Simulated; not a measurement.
Effect of the nuclear size on the thorium ion Th2+, [Rn] 5f1 6d1. Calculated with a radial shooting solver on a logarithmic mesh with Libxc functionals: Dirac Kohn-Sham, LDA (Slater exchange, Perdew-Wang correlation), spin-unpolarised, spherical densities, finite nucleus; open shells fill j = l - 1/2 first; Fermi nuclear charge, rms radius 5.7848 fm. The rms radius is varied about that value; shifts are against it.

| rms radius (fm) | total energy shift (eV) | density at nucleus (e/bohr^3) | 1s1/2 shift (meV) | 2s1/2 shift (meV) | 6s1/2 shift (meV) | 6p1/2 shift (meV) | 7s1/2 (empty) shift (meV) | 5f5/2 shift (meV) | 7p1/2 (empty) shift (meV) |
|---|---|---|---|---|---|---|---|---|---|
| 4.8014 | -94.7 | 5.741e+06 | -36900 | -6090 | -18.0 | -0.200 | -3.21 | 1.68 | -0.189 |
| 5.322 | -45.6 | 5.432e+06 | -17800 | -2930 | -8.65 | -0.097 | -1.54 | 0.808 | -0.091 |
| 5.7848 | 0 | 5.194e+06 | 0.000 | 0.000 | 0.000 | 0.000 | 0.000 | 0.000 | 0.000 |
| 6.0972 | 31.8 | 5.049e+06 | 12400 | 2040 | 6.03 | 0.069 | 1.08 | -0.563 | 0.064 |
| 6.6757 | 92.6 | 4.808e+06 | 36100 | 5950 | 17.6 | 0.203 | 3.13 | -1.64 | 0.186 |

Slopes of the eigenvalues against <r^2> in GHz/fm^2, as finite differences over the two radii next to the reference (eigenvalue slopes, not the field-shift constants of lines): 1s1/2 824000, 2s1/2 136000, 6s1/2 401, 6p1/2 4.54, 7s1/2 (empty) 71.6, 5f5/2 -37.5, 7p1/2 (empty) 4.23.

Time and hardware: 5 timed runs behind this took 0.21 s of wall time each, on one thread (processor not recorded).
